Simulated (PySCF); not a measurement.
## What settings do to a single point of Tl(CH3)I2

The sound run of Tl(CH3)I2 (singlet) uses PySCF 2.14.0, RKS BP86, Tl def2-SVP with ECP60, C def2-SVP, H def2-SVP, I def2-SVP with ECP28; non-relativistic Hamiltonian with scalar-relativistic core potentials where named; density fitting; no spin-orbit coupling, grid (50, 194), threshold 1e-8 Eh and 55 cycles, at the relaxed geometry:

```xyz
7

Tl    0.6312    0.0000   -0.1712
C     2.8690    0.0000   -0.2795
H     3.1209    0.0000   -1.3564
H     3.2162    0.9196    0.2237
H     3.2162   -0.9196    0.2237
I    -0.9320    2.3056   -0.1254
I    -0.9320   -2.3056   -0.1254
```

There Tl1 has a Mulliken charge of 0.34 e and the dipole about the centre of mass is 3.87 D. Each run below changes one thing and starts from free metal ions and neutral atoms unless it says otherwise; with 55 cycles, smearing, a level shift and second-order steps follow where DIIS fails, and their cycles count. Energy shifts count from the sound run.

```
          change        outcome  cycles  energy shift (eV)  largest force component (eV/Å)  charge on Tl1 (e)  dipole about the centre of mass (D)
   cycle limit 3  not converged       3                  –                               –                  –                                    –
threshold 0.0001      converged       7             0.0001                            0.01               0.34                                 3.86
```

(1) One further run converged with energy shift (eV) -0.0216, largest force component (eV/Å) 0.10, charge on Tl1 (e) 0.34, dipole about the centre of mass (D) 3.86. Which change was it?
A. all coordinates × 1.12
B. grid (40, 110)
C. start from the bare core Hamiltonian, limit 83 cycles

(2) And the other changes listed?

Forces carry noise of the integration grid, about 0.01 to 0.03 eV/Å.

Answers

(1) B.

(2) 
```tsv
change	outcome	cycles	energy shift (eV)	largest force component (eV/Å)	charge on Tl1 (e)	dipole about the centre of mass (D)
start from the bare core Hamiltonian, limit 83 cycles	converged	15	0.0000	0.01	0.34	3.87
all coordinates × 1.12	converged	12	1.40	2.90	0.44	5.07
```

Timing: 7 timed runs behind this (inputs of 7 atoms; 1 unconverged or failed) lasted 1.4 to 67 s of wall time each (median 6.9 s), on 2 threads of Arm Neoverse V1. The hosts were shared with other jobs.
